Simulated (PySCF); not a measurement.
NMR data simulated for an unnamed compound:

¹H NMR (400 MHz, computed): δ 5.80 (m, 1H), 1.44 (br s, 1H), 1.25 (s, 6H).

¹³C{¹H} NMR (computed): δ 125.0 (CH), 74.0 (C), 25.4 (CH3).

All values are calculated (PySCF 2.14): σ from GIAO-PBE0/pcSseg-1, GFN2-xTB structure. No solvent, relativity neglected, a single conformation, equivalent nuclei averaged.

Chemical shifts δ = σref − σ; ¹H, ¹³C vs TMS, all at this level.

**Question.** Which of these does the molecule contain: an aldehyde, an NH or NH2 group, an amide, an OH group?

**Answer.** 
- An aldehyde: no.
- An NH or NH2 group: no.
- An amide: no.
- An OH group: yes (δH 1.44 (br s)).

The data belong to SMILES CC(C)(O)C(F)F, C₄H₈F₂O; they needn't prove each group on their own.

Carbon signals by region: 1 in the sp2 and nitrile region (100–160 ppm), 1 at 50–100 ppm, 1 below 50 ppm.

OH and NH positions are those of a molecule without intermolecular hydrogen bonds; in solution they move with solvent, concentration and temperature, and exchange usually removes their couplings. Splittings by ¹⁹F in the carbon and heteronuclear signals aren't shown, as no couplings were computed. Shifts are as computed. Against solution values, carbons near 30 ppm lie about +3 ppm off and those near 130 ppm about +5 ppm. Of 1211 compounds with measured shifts, 218 miss one by over three times the rms of a fit or turn the order of signals round; such compounds aren't used in these exercises. No couplings were computed; multiplicities are counted from neighbouring protons, with m where these are inequivalent, close in shift, in a saturated or five-membered ring or joined by F or P, and br s for small geminal =CH2 splittings.

Time and hardware: the PBE0/pcSseg-1 NMR shielding run behind this (15 atoms in its input) took 78 s (wall time) on one thread of Intel Xeon at 2.5 GHz, with a peak memory of 0.73 GiB. The host was shared with other jobs.
